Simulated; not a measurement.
C3H9ClGe, charge +2, triplet, at the geometry of the source list (a state made from the parent by changing its charge; the spin is typed, not shown lowest); R2SCAN/def2-SVP.

Here is a job for the program.
Input:
```yaml
crystal:
  periodic: [false, false, false]
  atoms:
    - {symbol: C, position_ang: [-0.63770000, 1.73120000, -0.50780000]}
    - {symbol: Ge, position_ang: [0.07060000, 0.09860000, 0.38840000]}
    - {symbol: C, position_ang: [1.81600000, -0.47630000, -0.38290000]}
    - {symbol: C, position_ang: [-1.26750000, -1.37950000, 0.42100000]}
    - {symbol: Cl, position_ang: [0.45160000, 0.63420000, 2.41850000]}
    - {symbol: H, position_ang: [-0.88430000, 1.51970000, -1.54390000]}
    - {symbol: H, position_ang: [-1.53250000, 2.08600000, -0.00510000]}
    - {symbol: H, position_ang: [0.10360000, 2.52580000, -0.48610000]}
    - {symbol: H, position_ang: [2.33200000, -1.14140000, 0.30380000]}
    - {symbol: H, position_ang: [1.66520000, -1.00010000, -1.32210000]}
    - {symbol: H, position_ang: [2.45250000, 0.38460000, -0.56690000]}
    - {symbol: H, position_ang: [-1.77340000, -1.45450000, -0.53710000]}
    - {symbol: H, position_ang: [-2.01310000, -1.19970000, 1.19020000]}
    - {symbol: H, position_ang: [-0.78300000, -2.32860000, 0.63000000]}
basis:
  gaussian:
    orbitals: def2-SVP
hamiltonian:
  xc: r2scan
total_charge: 2
magnetization: {spin_polarized: false, initial_magnetization: 2}
```

Q: What does the program print? Leave out banner, timings and long lists.

A: 
```
Functional definition: r2SCAN
1542 factors; their error is unknown
mean field evaluation 1: about -72221.5398 eV, gradient 1.1e2 eV
mean field evaluation 2: about -72128.1639 eV, gradient 2.0e2 eV
mean field evaluation 4: about -72253.3664 eV, gradient 3.8e1 eV
mean field evaluation 8: about -72259.3595 eV, gradient 3.3e0 eV
mean field evaluation 16: about -72259.3436 eV, gradient 4.7e-2 eV
mean field evaluation 32: about -72257.1842 eV, gradient 9.3e0 eV
mean field evaluation 64: about -72229.6097 eV, gradient 7.6e1 eV
mean field evaluation 96: about -72244.5024 eV, gradient 1.2e1 eV
mean field -72259.34356131 eV, -2655.4818967359 hartree, gradient 2.7e-5 eV, S^2 2.000000; 7 other end points of the search recorded, 0 dependent functions left out
reference -72259.34357188 eV, -2655.4818971243 hartree; 38, 36 occupied and 99, 101 virtual orbitals, 1542 factors
Total energy: -72259.34357188 eV, -2655.4818971243 hartree
```
